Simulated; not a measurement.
`C[SiH2]OCN` + `CC[N](C)[AlH2]` → `C[SiH2][N](C)[AlH2]` + `CCOCN`  (formal exchange of groups at the Si–O bond)

Isolated molecules relaxed with PBE0-D4/def2-TZVP; ΔE leaves out vibrations. CCSD(T)/CBS adds triple-zeta CCSD(T) − MP2 to the extrapolated MP2 energy (def2 sets, frozen cores). DFT in def2-TZVPP. B3LYP here is the variant with VWN-RPA as its local correlation; programs differ in this. Each species was taken in one conformer, which may not be the lowest.

`C[SiH2]OCN`:

```xyz
14

C    -0.779   -0.893    1.964
Si   -1.286   -0.468    0.222
O    -0.012   -0.428   -0.819
C     0.972    0.576   -0.803
N     1.563    0.671   -2.103
H    -1.658   -0.947    2.612
H    -0.272   -1.860    1.999
H    -0.106   -0.138    2.379
H    -1.959    0.866    0.226
H    -2.211   -1.493   -0.320
H     0.509    1.517   -0.454
H     1.765    0.311   -0.093
H     0.990    1.203   -2.744
H     2.484    1.083   -2.064
```

`CC[N](C)[AlH2]`:

Cartesian coordinates in Å:
```
C 1.751 0.149 0.838
C 0.245 0.190 0.973
N -0.471 -0.047 -0.260
C -1.902 0.010 -0.050
Al 0.170 -0.376 -1.885
H 2.218 0.337 1.807
H 2.111 0.908 0.138
H 2.096 -0.824 0.481
H -0.054 1.168 1.384
H -0.070 -0.553 1.724
H -2.439 -0.169 -0.984
H -2.231 -0.745 0.679
H -2.213 0.991 0.335
H -0.934 -0.587 -3.003
H 1.723 -0.451 -2.178
```

`C[SiH2][N](C)[AlH2]`:

Z-matrix (Å, degrees):
```
C
Si 1 1.869
H 1 1.093 2 111.1
H 1 1.094 2 110.2 3 -119.8
H 1 1.093 2 111.5 3 120.8
N 2 1.733 1 113.0 3 -60.1
H 2 1.488 1 110.3 3 59.6
H 2 1.495 1 108.0 3 178.7
Al 6 1.783 2 123.8 1 118.6
C 6 1.462 2 115.8 1 -63.0
H 9 1.586 6 116.3 2 178.0
H 9 1.581 6 119.3 2 -2.3
H 10 1.097 6 111.6 2 -56.0
H 10 1.094 6 111.0 2 -175.7
H 10 1.096 6 112.0 2 64.5
```

`CCOCN`:

```xyz
14

C     2.057    0.577    0.471
C     0.623    0.236    0.787
O    -0.053   -0.052   -0.411
C    -1.413   -0.385   -0.201
N    -2.085   -0.673   -1.417
H     2.607    0.805    1.387
H     2.109    1.444   -0.189
H     2.549   -0.261   -0.027
H     0.134    1.076    1.305
H     0.575   -0.630    1.467
H    -1.474   -1.260    0.462
H    -1.918    0.454    0.300
H    -1.651   -1.454   -1.892
H    -2.060    0.123   -2.040
```

| level | ΔE (kcal/mol) | difference from CCSD(T)/CBS |
| --- | --- | --- |
| PBE-D4 | 5.5 | -0.5 |
| r2SCAN-D4 | 5.8 | -0.2 |
| PBE0-D4 | 5.5 | -0.5 |
| B3LYP-D4 | 5.9 | -0.1 |
| ωB97X-V | 5.4 | -0.6 |
| r2SCAN | 5.8 | -0.2 |
| B3LYP | 5.7 | -0.3 |
| MP2/def2-TZVPP | 6.1 | 0.1 |
| SCS-MP2/def2-TZVPP | 5.8 | -0.2 |
| CCSD/def2-TZVPP | 5.6 | -0.4 |
| CCSD(T)/def2-TZVPP | 5.5 | -0.5 |
| HF/def2-QZVPP | 5.3 | -0.7 |
| SCS-MP2/def2-QZVPP | 6.1 | 0.1 |
| HF/CBS(def2) | 5.3 | -0.7 |
| MP2/CBS(def2) | 6.5 | 0.5 |
| CCSD/CBS(def2) | 6.0 | 0.0 |
| CCSD(T)/CBS | 6.0 | 0 |

Largest T1 diagnostic among the species: 0.012.

CCSD(T)/CBS has its own doubt, a few kJ/mol and more with outer-core shells, so smaller differences from it don't rank the levels.

Wall times of runs on species here (14 to 15 atoms): PBE-D4/def2-TZVPP single point (4 runs), 2.3 to 3.2 s each; r2SCAN-D4/def2-TZVPP single point (4 runs), 3.7 to 6 s each; B3LYP-D4/def2-TZVPP single point (4 runs), 4.3 to 7 s each; PBE0-D4/def2-TZVP relaxation (4 runs), 19 to 36 s each; MP2/def2-QZVPP single point (4 runs), 25 to 37 s each; CCSD(T)/def2-TZVPP single point (4 runs), 3.1 to 16 min each. They ran on 4 threads of various Arm Neoverse and Intel Xeon processors (where recorded). Some hosts were shared, and the program was a development build.
